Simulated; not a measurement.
```yaml
crystal:
  periodic: [false, false, false]
  atoms:
    - {symbol: C, position_ang: [-1.821747, -1.907511, 1.710972]}
    - {symbol: C, position_ang: [-1.009280, -0.910406, 0.959905]}
    - {symbol: C, position_ang: [-1.534155, -0.236606, -0.144504]}
    - {symbol: C, position_ang: [-0.764076, 0.707602, -0.798908]}
    - {symbol: C, position_ang: [-1.338244, 1.470147, -1.999015]}
    - {symbol: F, position_ang: [-1.346126, 2.776298, -1.751194]}
    - {symbol: F, position_ang: [-0.587356, 1.252165, -3.076804]}
    - {symbol: F, position_ang: [-2.586097, 1.094242, -2.282685]}
    - {symbol: O, position_ang: [0.413566, 1.032077, -0.507508]}
    - {symbol: Ti, position_ang: [1.711769, 0.422555, 0.938563]}
    - {symbol: C, position_ang: [2.956896, 0.081855, -0.658076]}
    - {symbol: F, position_ang: [2.686551, -0.586007, 2.008342]}
    - {symbol: Cl, position_ang: [1.986842, 2.454741, 1.738538]}
    - {symbol: O, position_ang: [0.170700, -0.716361, 1.390824]}
    - {symbol: H, position_ang: [-2.810536, -2.044240, 1.277788]}
    - {symbol: H, position_ang: [-1.917323, -1.577150, 2.748366]}
    - {symbol: H, position_ang: [-1.289182, -2.861227, 1.729492]}
    - {symbol: H, position_ang: [-2.540066, -0.439871, -0.475111]}
    - {symbol: H, position_ang: [3.978876, 0.040503, -0.276962]}
    - {symbol: H, position_ang: [2.674052, -0.895366, -1.065918]}
    - {symbol: H, position_ang: [2.840338, 0.852858, -1.419103]}
basis:
  gaussian: {orbitals: cc-pVTZ-DK}
magnetization: {spin_polarized: true, initial_magnetization: 2}
hamiltonian: {xc: {name: wB97X-D}, dispersion: d3bj}
output: {forces: true}
```

```sh
$ dft run in.yaml --threads 11 --pin off --events-out ev --progress --plain --max-ram 110592MiB --backend cuda --devices 0, --max-vram 75GiB
```

Q: How does the program answer? (Best estimate.)

A: Computed: The program refused the input.
```
Error: YAML parse error: error: line 28 column 19: hamiltonian.xc: no functional is named "wB97X-D"; the names, which are not case-sensitive, are SVWN5, SPW92, PBE, PBE0, PBEsol, revPBE, revPBE0, RPBE, rPW86-PBE, HSE06, wPBEh, LC-wPBE, HISS, HF, BLYP, B3LYP, B3LYP5, BHLYP, CAM-B3LYP, r2SCAN, r2SCANh, r2SCAN0, r2SCAN50, B97, wB97, wB97X, wB97X-V, B97M-V, wB97M-V, B2PLYP, B2GP-PLYP, PBE0-DH, PBE-QIDH
26 |   gaussian: {orbitals: cc-pVTZ-DK}
27 | magnetization: {spin_polarized: true, initial_magnetization: 2}
28 | hamiltonian: {xc: {name: wB97X-D}, dispersion: d3bj}
29 | output: {forces: true}
```

HSE06 is defined as in plane-wave codes.
